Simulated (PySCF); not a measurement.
Al(F)(Cl)2(OH2) (AlCl2FH2O), SMILES O.[Al]([F])([Cl])[Cl] (of its parts, which are bonded in the computed structure), neutral, multiplicity 1.

The structure is a stationary point at ωB97X-D3(BJ)/def2-SVP.

Two levels are set side by side: PBE/def2-TZVP (PySCF) and PBE0/def2-TZVP (PySCF). Same geometry, gas phase. Differences are taken from unrounded values.

| quantity | PBE |
|---|---|
| orbital gap (eV) | 5.68 |
| highest occupied level (eV) | -7.42 |
| lowest empty level (eV) | -1.74 |
| dipole moment (D) | 4.96 |
| mean polarisability (bohr³) | 52.5 |

These are the PBE values. What does PBE0 give? (An estimate is asked for; the answer gives what the named calculation found.)


| quantity | PBE0 | PBE minus PBE0 |
|---|---|---|
| orbital gap (eV) | 8.03 | -2.34 |
| highest occupied level (eV) | -8.86 | 1.44 |
| lowest empty level (eV) | -0.83 | -0.91 |
| dipole moment (D) | 5.07 | -0.11 |
| mean polarisability (bohr³) | 49.8 | 2.7 |

Without exact exchange PBE keeps part of each electron's self-repulsion, which lifts occupied levels and narrows the gap. Loosely held outer electrons make PBE densities more polarisable. Differences between two approximate levels are no errors against the true value.

Rough cost on one machine, each run with all the roots and properties that it gave: PBE0 against PBE within a factor of 2.
